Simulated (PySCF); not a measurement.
C₅H₁₀O. Atoms are numbered in the order given.

```xyz
16

C     -2.0795     0.6476     0.1803
C     -0.6328     0.4680    -0.2492
C      0.4179     0.7486     0.8304
C      1.6468     0.0485     0.2585
O      1.1567    -1.0599    -0.4924
C     -0.2529    -0.9655    -0.6281
H     -2.2895     1.6927     0.4575
H     -2.7770     0.3725    -0.6274
H     -2.3105     0.0148     1.0539
H     -0.4215     1.1228    -1.1167
H      0.1049     0.2759     1.7792
H      0.5778     1.8214     1.0222
H      2.3415    -0.3166     1.0348
H      2.2158     0.7270    -0.4090
H     -0.5354    -1.2308    -1.6618
H     -0.7570    -1.6842     0.0546
```

Geometry optimised at r2SCAN-D4/def2-SVP. The values are those of a single conformer.

These are PySCF with PBE/def2-TZVP values and carry that method's errors.

ESP charges are fitted to the potential on shells at 1.4 to 2.0 van der Waals radii. Atomic charges (e):

| atom | Löwdin | ESP fit | Mulliken | IAO | meta-Löwdin |
|---|---|---|---|---|---|
| C1 | -0.30 | -0.79 | -0.35 | -0.43 | -0.35 |
| C2 | -0.29 | 0.42 | -0.06 | -0.11 | -0.07 |
| C3 | -0.25 | -0.26 | -0.20 | -0.28 | -0.22 |
| C4 | -0.32 | 0.06 | -0.02 | -0.06 | -0.01 |
| O5 | 0.17 | -0.37 | -0.25 | -0.40 | -0.39 |
| C6 | -0.30 | 0.03 | -0.02 | -0.06 | -0.02 |
| H7 | 0.13 | 0.19 | 0.12 | 0.15 | 0.12 |
| H8 | 0.13 | 0.18 | 0.12 | 0.14 | 0.12 |
| H9 | 0.12 | 0.18 | 0.11 | 0.14 | 0.11 |
| H10 | 0.16 | 0.00 | 0.07 | 0.13 | 0.10 |
| H11 | 0.14 | 0.09 | 0.08 | 0.13 | 0.10 |
| H12 | 0.14 | 0.07 | 0.11 | 0.14 | 0.11 |
| H13 | 0.12 | 0.07 | 0.09 | 0.14 | 0.11 |
| H14 | 0.12 | 0.04 | 0.07 | 0.12 | 0.10 |
| H15 | 0.12 | 0.04 | 0.09 | 0.14 | 0.11 |
| H16 | 0.12 | 0.05 | 0.06 | 0.11 | 0.09 |

### Question
Give the Mayer and Wiberg (Löwdin basis) orders of the bonds. (The exact figures need the calculation; the answer reports its results.)

### Answer

```json
[
 {"bond": "C1–C2", "Mayer": "0.98", "Wiberg": "1.25"},
 {"bond": "C2–C3", "Mayer": "1.00", "Wiberg": "1.14"},
 {"bond": "C3–C4", "Mayer": "1.05", "Wiberg": "1.22"},
 {"bond": "C4–O5", "Mayer": "1.05", "Wiberg": "1.45"},
 {"bond": "C2–C6", "Mayer": "1.02", "Wiberg": "1.15"},
 {"bond": "O5–C6", "Mayer": "1.07", "Wiberg": "1.47"},
 {"bond": "C1–H7", "Mayer": "0.97", "Wiberg": "0.90"},
 {"bond": "C1–H8", "Mayer": "0.97", "Wiberg": "0.90"},
 {"bond": "C1–H9", "Mayer": "0.96", "Wiberg": "0.90"},
 {"bond": "C2–H10", "Mayer": "0.94", "Wiberg": "0.79"},
 {"bond": "C3–H11", "Mayer": "0.94", "Wiberg": "0.84"},
 {"bond": "C3–H12", "Mayer": "0.94", "Wiberg": "0.85"},
 {"bond": "C4–H13", "Mayer": "0.94", "Wiberg": "0.88"},
 {"bond": "C4–H14", "Mayer": "0.94", "Wiberg": "0.88"},
 {"bond": "C6–H15", "Mayer": "0.93", "Wiberg": "0.88"},
 {"bond": "C6–H16", "Mayer": "0.94", "Wiberg": "0.87"}
]
```
